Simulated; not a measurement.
Cartesian coordinates in Å:
```
C -1.408 0.013 0.293
Al 0.216 0.877 0.967
Si 1.299 -0.085 -0.912
S -0.212 -1.380 0.052
H -1.878 0.283 -0.649
H -2.157 -0.314 1.015
H 0.611 1.285 2.442
H 2.587 -0.827 -0.867
H 0.941 0.147 -2.340
```

The species carries charge 0 and has multiplicity 1.

**Question.** List the CAM-B3LYP/def2-TZVPP orbital energies in eV (the Gaussian-basis code of the program). (Estimate.)

**Answer.** The calculation gave: Occupied: -2419.95, -1801.11, -1526.35, -279.15, -217.96, -162.52, -162.45, -162.37, -145.67, -114.40, -101.06, -100.97, -100.94, -75.12, -74.97, -74.92, -23.50, -19.09, -16.08, -13.73, -13.57, -11.92, -11.22, -10.86, -9.39, -8.80, -7.89. Lowest empty: -0.11, 0.63, 0.79, 1.48, 2.10, 2.58, 2.86, 3.15.
